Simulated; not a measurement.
Cu(py)(NH2) (C₅H₇CuN₂), relaxed as a singlet with RKS B3LYP-D4/def2-SVP, starting from the GFN2-xTB geometry. Force threshold 0.02 eV/Å.

The restricted singlet is unstable towards broken spin symmetry in Hartree–Fock (as tested in another run); at B3LYP-D4/def2-SVP this wasn't settled.

Start:

```tsv
atom	x (Å)	y (Å)	z (Å)
Cu1	1.130	0.023	1.748
N2	0.137	-0.001	0.231
C3	-0.979	0.750	0.096
C4	-1.746	0.764	-1.047
C5	-1.380	-0.024	-2.132
C6	-0.235	-0.801	-2.003
C7	0.484	-0.765	-0.829
H8	-1.254	1.357	0.946
H9	-2.626	1.388	-1.088
H10	-1.962	-0.031	-3.040
H11	0.099	-1.433	-2.810
H12	1.375	-1.365	-0.717
N13	2.104	0.044	3.220
H14	1.916	0.592	4.045
H15	2.939	-0.496	3.379
```

| step | energy (eV) | largest force component (eV/Å) | SCF passes |
| --- | --- | --- | --- |
| 1 | -52909.6471 | 1.108 | 20 |
| 2 | -52909.7094 | 0.816 | 24 |
| 3 | -52909.7332 | 0.238 | 25 |
| 4 | -52909.7392 | 0.343 | 24 |
| 5 | -52909.7570 | 0.362 | 24 |
| 6 | -52909.7694 | 0.269 | 24 |
| 7 (rejected) | -52909.7139 | 1.742 | 30 |
| 8 | -52909.7877 | 0.146 | 23 |
| 9 | -52909.7924 | 0.121 | 23 |
| 10 | -52909.7928 | 0.043 | 24 |
| 11 | -52909.7930 | 0.011 | 16 |

Force components are those of the run's own axes.

End:

Cartesian coordinates in Å:
```
Cu 1.233 0.100 1.771
N 0.160 0.040 0.185
C -0.963 0.780 0.081
C -1.771 0.762 -1.052
C -1.411 -0.053 -2.128
C -0.248 -0.820 -2.022
C 0.505 -0.746 -0.855
H -1.213 1.404 0.942
H -2.669 1.381 -1.085
H -2.024 -0.089 -3.031
H 0.077 -1.472 -2.835
H 1.420 -1.331 -0.735
N 2.315 0.243 3.236
H 1.782 0.434 4.091
H 2.808 -0.632 3.437
```

By distances, no bond broke or formed. The bond that changes most is Cu1–N2, from 1.81 to 1.92 Å (atoms count from 1).

No frequencies were taken in this run, so the end may be a saddle point.

Hardware: 2 threads of AMD EPYC 7R13 on a shared host. Wall time 73 s, peak host memory 0.58 GiB.
